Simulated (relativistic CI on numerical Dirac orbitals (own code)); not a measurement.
Computed by Dirac-Coulomb-Breit CI, separate exchange-only KLI orbitals for each configuration, model QED (radiative potential, 1s self-energy scaled to tabulated hydrogen-like ionisation energies), unscaled Slater integrals (own radial code, finite nucleus).

CI space (outside the closed core [Ne]): 3s²3p⁶3d⁶, 3s²3p⁵3d⁷, 3s²3p⁴3d⁸, 3s3p⁶3d⁷, 3p⁶3d⁸, 3s3p⁵3d⁸, 3s²3p⁶3d⁵4s, 3s²3p⁶3d⁵4p, 3s²3p⁴3d⁷4s, 3s²3p⁶3d⁵4d, 3s²3p⁴3d⁷4p, 3s²3p⁵3d⁶4s, 3s²3p⁶3d⁵4f, 3s²3p⁴3d⁷4d, 3s3p⁵3d⁷4s, 3s²3p⁵3d⁶4p, 3s²3p⁵3d⁶4d, 3s²3p⁶3d⁴4s², 3s3p⁶3d⁶4s, 3p⁶3d⁷4s, 3s²3p⁶3d⁵5s, 3p⁶3d⁷4p, 3p⁶3d⁷4d, 3s3p⁶3d⁵4s². Levels of other configurations are missing.

At this charge energies of transitions that change n are usually good to better than 1 %, and those within a shell (Δn = 0) to a few per cent.

Outline of the computed level scheme of Rn LXIII. Lowest level of each configuration: 3s²3p⁶3d⁶ ³F4 at 0.000 eV; 3s²3p⁵3d⁷ ⁵G°6 at 531.247 eV.

Some strong electric-dipole decays among the lowest 45 levels: 3s²3p⁵3d⁷ ³D°3 → 3s²3p⁶3d⁶ ³F4 (3.5e+12 s⁻¹); 3s²3p⁵3d⁷ ³F°4 → 3s²3p⁶3d⁶ ³F4 (2.8e+12 s⁻¹); 3s²3p⁵3d⁷ ³P°2 → 3s²3p⁶3d⁶ ³P2 (1.6e+12 s⁻¹); 3s²3p⁵3d⁷ ¹P°1 → 3s²3p⁶3d⁶ ³P2 (1.2e+12 s⁻¹); 3s²3p⁵3d⁷ ³D°3 → 3s²3p⁶3d⁶ ³P2 (9.1e+11 s⁻¹); 3s²3p⁵3d⁷ ³G°5 → 3s²3p⁶3d⁶ ³F4 (5.0e+11 s⁻¹); 3s²3p⁵3d⁷ ¹P°1 → 3s²3p⁶3d⁶ ³P0 (4.6e+11 s⁻¹); 3s²3p⁵3d⁷ ³D°3 → 3s²3p⁶3d⁶ ³P2 (2.9e+11 s⁻¹).

LS names give the leading component of a level, which can be under half, so a name can repeat, a term be missing and a line seem to break the LS rules.

Cost: the calculation behind this took 19 s of wall time on one thread (processor not recorded).
